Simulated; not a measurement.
Input (PBE0/def2-TZVP):

Input:
```yaml
crystal:
  periodic: [false, false, false]
  atoms:
    - {symbol: Zr, position_ang: [-0.00000000, -0.00000000, -0.04556062]}
    - {symbol: H, position_ang: [0.00000000, 0.00000000, 1.82242497]}
basis:
  gaussian:
    orbitals: def2-TZVP
hamiltonian:
  xc: {name: PBE0}
magnetization: {spin_polarized: true, initial_magnetization: 3}
relax: {f_tol: 0.003, max_steps: 100}
```

Output:

```
Functional definition: PBE0
integrals: 0.01 GiB planned
432 factors; integrals over basis functions are off by at most 1.7e-4 eV
mean field: 0.13 GiB planned
mean field evaluation 1: about -1290.3749 eV, gradient 1.4e1 eV
mean field evaluation 2: about -1290.5695 eV, gradient 1.3e1 eV
mean field evaluation 4: about -1291.7488 eV, gradient 7.0e-1 eV
mean field evaluation 8: about -1291.7575 eV, gradient 1.3e-2 eV
mean field evaluation 16: about -1291.7575 eV, gradient 9.1e-5 eV
mean field evaluation 32: about -1292.2364 eV, gradient 2.3e-5 eV
mean field -1292.23637044 eV, -47.4888107044 hartree, gradient 8.2e-6 eV, S^2 3.756123; 9 other end points of the search recorded, 0 dependent functions left out
the calculation of the forces begins
reference -1292.23640033 eV, -47.4888118027 hartree; 8, 5 occupied and 38, 41 virtual orbitals, 432 factors
relax step   1: F+E_penalty+E_count = -1292.23637044 eV  Δ(F+E_penalty+E_count) = +0.000e0 eV  max|allowed force component| = 8.649e-2 eV/Å  Δτ_max = 0.0000 Å  (211 SCF iters, accepted)
these checks for a lower state are left out or cut short: starts, cluster_reference, orbital_swaps, neighbouring_geometries, increment
integrals: 0.01 GiB planned
432 factors; integrals over basis functions are off by at most 1.7e-4 eV
mean field: 0.13 GiB planned
mean field evaluation 64: about -1292.2361 eV, gradient 1.5e-2 eV
mean field -1292.23606593 eV, -47.4887995140 hartree, gradient 2.1e-6 eV, S^2 3.756000; 0 other end points of the search recorded, 0 dependent functions left out
the calculation of the forces begins
reference -1292.23609580 eV, -47.4888006116 hartree; 8, 5 occupied and 38, 41 virtual orbitals, 432 factors
relax step   2: F+E_penalty+E_count = -1292.23606593 eV  Δ(F+E_penalty+E_count) = +3.045e-4 eV  max|allowed force component| = 1.175e-1 eV/Å  Δτ_max = 0.0107 Å  (56 SCF iters, rejected (line search))
these checks for a lower state are left out or cut short: starts, cluster_reference, orbital_swaps, neighbouring_geometries, increment
integrals: 0.01 GiB planned
432 factors; integrals over basis functions are off by at most 1.7e-4 eV
mean field: 0.13 GiB planned
mean field -1292.23677365 eV, -47.4888255220 hartree, gradient 3.0e-6 eV, S^2 3.756067; 0 other end points of the search recorded, 0 dependent functions left out
the calculation of the forces begins
reference -1292.23680352 eV, -47.4888266199 hartree; 8, 5 occupied and 38, 41 virtual orbitals, 432 factors
relax step   3: F+E_penalty+E_count = -1292.23677365 eV  Δ(F+E_penalty+E_count) = -4.032e-4 eV  max|allowed force component| = 3.087e-3 eV/Å  Δτ_max = 0.0048 Å  (64 SCF iters, accepted)
these checks for a lower state are left out or cut short: starts, cluster_reference, orbital_swaps, neighbouring_geometries, increment
integrals: 0.01 GiB planned
432 factors; integrals over basis functions are off by at most 1.7e-4 eV
mean field: 0.13 GiB planned
mean field -1292.23677415 eV, -47.4888255405 hartree, gradient 6.2e-6 eV, S^2 3.756069; 0 other end points of the search recorded, 0 dependent functions left out
the calculation of the forces begins
reference -1292.23680403 eV, -47.4888266384 hartree; 8, 5 occupied and 38, 41 virtual orbitals, 432 factors
relax step   4: F+E_penalty+E_count = -1292.23677415 eV  Δ(F+E_penalty+E_count) = -5.029e-7 eV  max|allowed force component| = 2.484e-5 eV/Å  Δτ_max = 0.0002 Å  (34 SCF iters, accepted)
integrals: 0.01 GiB planned
432 factors; integrals over basis functions are off by at most 1.7e-4 eV
mean field: 0.13 GiB planned
mean field evaluation 96: about -1291.7577 eV, gradient 3.0e-1 eV
mean field evaluation 128: about -1292.1760 eV, gradient 4.6e-1 eV
mean field -1292.23677415 eV, -47.4888255405 hartree, gradient 6.2e-6 eV, S^2 3.756069; 7 other end points of the search recorded, 0 dependent functions left out
the calculation of the forces begins
reference -1292.23680403 eV, -47.4888266384 hartree; 8, 5 occupied and 38, 41 virtual orbitals, 432 factors
Total energy: -1292.23680403 eV, -47.4888266384 hartree
Atom 0 at    -0.000000    -0.000000    -0.040917 Å, force    -0.000001    -0.000000    -0.000025 eV/Å
Atom 1 at     0.000000     0.000000     1.817781 Å, force     0.000001     0.000000     0.000025 eV/Å
Dipole moment:    -0.000000     0.000002    -0.562141 e Å
```

The spin state was set by rule; other spins were not relaxed.
